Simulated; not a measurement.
Geometry optimisation, DFT PBE, scalar-relativistic, plane waves, PAW.

Input:

```yaml
crystal:
  lattice:
    - [8.591347, 0.0, 0.0]
    - [4.295674, 7.440325, 0.0]
    - [0.0, 0.0, 17.676537]
  atoms:
    - { symbol: Al, position: [0.1111111, 0.1111111, 0.0565722] }
    - { symbol: Al, position: [0.4444444, 0.1111111, 0.0565722] }
    - { symbol: Al, position: [0.7777778, 0.1111111, 0.0565722] }
    - { symbol: Al, position: [0.1111111, 0.4444444, 0.0565722] }
    - { symbol: Al, position: [0.4444444, 0.4444444, 0.0565722] }
    - { symbol: Al, position: [0.7777778, 0.4444444, 0.0565722] }
    - { symbol: Al, position: [0.1111111, 0.7777778, 0.0565722] }
    - { symbol: Al, position: [0.4444444, 0.7777778, 0.0565722] }
    - { symbol: Al, position: [0.7777778, 0.7777778, 0.0565722] }
    - { symbol: Al, position: [-0.1111111, 0.2222222, 0.1888531] }
    - { symbol: Al, position: [0.2222222, 0.2222222, 0.1888531] }
    - { symbol: Al, position: [0.5555556, 0.2222222, 0.1888531] }
    - { symbol: Al, position: [-0.1111111, 0.5555556, 0.1888531] }
    - { symbol: Al, position: [0.2222222, 0.5555556, 0.1888531] }
    - { symbol: Al, position: [0.5555556, 0.5555556, 0.1888531] }
    - { symbol: Al, position: [-0.1111111, 0.8888889, 0.1888531] }
    - { symbol: Al, position: [0.2222222, 0.8888889, 0.1888531] }
    - { symbol: Al, position: [0.5555556, 0.8888889, 0.1888531] }
    - { symbol: Al, position: [0.0, 0.0, 0.321134] }
    - { symbol: Al, position: [0.3333333, 0.0, 0.321134] }
    - { symbol: Al, position: [0.6666667, 0.0, 0.321134] }
    - { symbol: Al, position: [0.0, 0.3333333, 0.321134] }
    - { symbol: Al, position: [0.3333333, 0.3333333, 0.321134] }
    - { symbol: Al, position: [0.6666667, 0.3333333, 0.321134] }
    - { symbol: Al, position: [0.0, 0.6666667, 0.321134] }
    - { symbol: Al, position: [0.3333333, 0.6666667, 0.321134] }
    - { symbol: Al, position: [0.6666667, 0.6666667, 0.321134] }
    - { symbol: Ni, position: [0.450651, 0.7785598, 0.430884], spin: 0.8 }
magnetization:
  spin_polarized: true
basis:
  ecutwfc: 420.0
kpoints:
  mp_grid: { grid: [3, 3, 1] }
hamiltonian:
  xc: pbe
scf:
  occupations: { method: fermi_dirac, width: 0.1 }
  lower_state_search: "off"
relax:
  f_tol: 0.03
  max_steps: 60
  adjacent_minimum: "off"
  constraints: [{ sites: [0, 1, 2, 3, 4, 5, 6, 7, 8] }]
```

Launched with:

```bash
$ dft run input.yaml --threads 4 --pin off --max-ram 10240MiB --backend cpu --events-out ev --progress --plain --runs-dir out
```

Question: Where does it end, and by what steps?

Answer: It converged. Limits of this set-up: coarse k mesh, thin slab, slab without dipole correction, a typed lattice constant that wasn't relaxed here. After 4 steps the energy has fallen by 0.607 eV; Ni28 moved furthest, 0.38 Å.

```
step  energy less start (eV)  largest force component (eV/Å)  accepted
   0                  0.0000                           2.248       yes
   1                 -0.4618                           1.270       yes
   2                 -0.5947                           0.246       yes
   3                 -0.6061                           0.036       yes
   4                 -0.6065                           0.002       yes
```

```xyz
28
Lattice="8.5913 0.0000 0.0000 4.2957 7.4403 0.0000 0.0000 0.0000 17.6765" Properties=species:S:1:pos:R:3
Al 1.432 0.827 1.000
Al 4.296 0.827 1.000
Al 7.159 0.827 1.000
Al 2.864 3.307 1.000
Al 5.728 3.307 1.000
Al 8.591 3.307 1.000
Al 4.296 5.787 1.000
Al 7.159 5.787 1.000
Al 10.023 5.787 1.000
Al 0.001 1.654 3.358
Al 2.864 1.654 3.360
Al 5.726 1.654 3.359
Al 1.433 4.133 3.360
Al 4.296 4.134 3.361
Al 7.159 4.135 3.399
Al 2.864 6.613 3.359
Al 5.729 6.613 3.399
Al 8.589 6.612 3.399
Al -0.013 0.007 5.744
Al 2.862 0.116 5.780
Al 5.737 0.006 5.746
Al 1.428 2.477 5.712
Al 4.301 2.478 5.712
Al 7.159 2.467 5.744
Al 2.865 4.966 5.712
Al 5.629 4.904 5.784
Al 8.693 4.900 5.779
Ni 7.166 5.788 7.239
```

Whether the end is a true minimum wasn't checked by a vibrational analysis.

The run took 2.1 min on 4 threads of Intel(R) Xeon(R) Platinum 8488C (Sapphire Rapids) (shared host), peak memory 2.4 GiB.
